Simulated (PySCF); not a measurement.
Intended: C4H6, charge -1, doublet (typed; the unrestricted solution is spin-contaminated), at a GFN2-xTB geometry (a state made from the parent by changing its charge; the spin is typed, not shown lowest) (in this run its highest filled SCF level lies above zero, so its values depend strongly on the basis, on diffuse functions most of all), CCSD/STO-3G (PySCF).

PySCF was given this input:
```python
from pyscf import gto, scf, cc

mol = gto.M(
    atom='''
C     1.74964510    0.22896566   -0.67396051
C     0.66822905   -0.16799174    0.10203731
C    -0.66822905    0.16799174   -0.10203731
C    -1.74964510   -0.22896566    0.67396051
H     1.62345498    0.86305523   -1.54084171
H     2.76116123   -0.07893570   -0.44407030
H     0.88705675   -0.80805557    0.95869991
H    -0.88705675    0.80805557   -0.95869991
H    -2.76116123    0.07893570    0.44407030
H    -1.62345498   -0.86305523    1.54084171
''',
    basis='sto-3g',
    charge=-1,
    spin=1,
    verbose=5,
)

mf = scf.UHF(mol)
mf.max_cycle = 2
mf.kernel()

mycc = cc.CCSD(mf)
mycc.kernel()
print('E(CCSD) = %.10f' % mycc.e_tot)
```

Output, abridged:

```
  6.57132252e-01  8.78052719e-01  9.45807378e-01  9.62512016e-01
  9.70579409e-01  1.02765111e+00  1.16841477e+00  1.18887628e+00
  1.37609480e+00  1.38244632e+00]
  beta  mo_energy =
[-10.65009133 -10.64989901 -10.5569065  -10.55688996  -0.69559034
  -0.5952584   -0.47283705  -0.41425651  -0.27903822  -0.27031135
  -0.20076403  -0.15165705  -0.14379056  -0.04847356   0.12938398
   0.57819794   0.77635208   0.88348472   0.97245751   0.97299974
   0.99275044   1.03949878   1.17919278   1.20483908   1.3899057
   1.39130541]
multiplicity <S^2> = 0.76598061  2S+1 = 2.0159173
E1 = -418.5677211151295  E2 = 162.88291467098585  Ecoul = 186.2172458928615  Exc = -23.334331221875658
cycle= 2 E= -152.816288107828  delta_E= -0.0551  |g|= 0.0559  |ddm|= 0.447
SCF not converged.
SCF energy = -152.816288107828 after 2 cycles  <S^2> = 0.76598061  2S+1 = 2.0159173

******** <class 'pyscf.cc.uccsd.UCCSD'> ********
CC2 = 0
CCSD nocc = (np.int64(16), np.int64(15)), nmo = (26, 26)
max_cycle = 50
direct = 0
conv_tol = 1e-07
conv_tol_normt = 1e-06
diis_space = 6
diis_start_cycle = 0
diis_start_energy_diff = 1e+09
E1 = -418.5677211151295  E2 = 162.88291467098585  Ecoul = 186.2172458928615  Exc = -23.334331221875658
Init t2, MP2 energy = -0.210934039019178
Init E_corr(UCCSD) = -0.214402291373993
cycle = 1  E_corr(UCCSD) = -0.247472348065204  dE = -0.0330700567  norm(t1,t2) = 0.0800982
cycle = 2  E_corr(UCCSD) = -0.259082570946419  dE = -0.0116102229  norm(t1,t2) = 0.030728
cycle = 3  E_corr(UCCSD) = -0.265882887297579  dE = -0.00680031635  norm(t1,t2) = 0.0154222
cycle = 4  E_corr(UCCSD) = -0.266438733468005  dE = -0.00055584617  norm(t1,t2) = 0.00428443
cycle = 5  E_corr(UCCSD) = -0.266227431345288  dE = 0.000211302123  norm(t1,t2) = 0.00225643
cycle = 6  E_corr(UCCSD) = -0.266221656941511  dE = 5.77440378e-06  norm(t1,t2) = 0.000793911
cycle = 7  E_corr(UCCSD) = -0.26621987875214  dE = 1.77818937e-06  norm(t1,t2) = 0.00022898
cycle = 8  E_corr(UCCSD) = -0.26621995151757  dE = -7.27654304e-08  norm(t1,t2) = 7.35473e-05
cycle = 9  E_corr(UCCSD) = -0.266220215904916  dE = -2.64387346e-07  norm(t1,t2) = 2.95912e-05
cycle = 10  E_corr(UCCSD) = -0.266220034010019  dE = 1.81894897e-07  norm(t1,t2) = 1.0391e-05
cycle = 11  E_corr(UCCSD) = -0.266219783373627  dE = 2.50636393e-07  norm(t1,t2) = 3.60621e-06
cycle = 12  E_corr(UCCSD) = -0.26621959319647  dE = 1.90177157e-07  norm(t1,t2) = 1.49696e-06
cycle = 13  E_corr(UCCSD) = -0.266219543221966  dE = 4.99745035e-08  norm(t1,t2) = 6.99642e-07
UCCSD converged
E(UCCSD) = -153.08250765105  E_corr = -0.2662195432219661
E(CCSD) = -153.0825076510
```

**Question.** Diagnose this run.

**Answer.** The correlated step ran on an unconverged SCF. The run doesn't converge: `SCF not converged.`. Mend: converge the SCF first.
```diff
 mf = scf.UHF(mol)
-mf.max_cycle = 2
 mf.kernel()
```
The mended run converges to -153.08295 Eh.
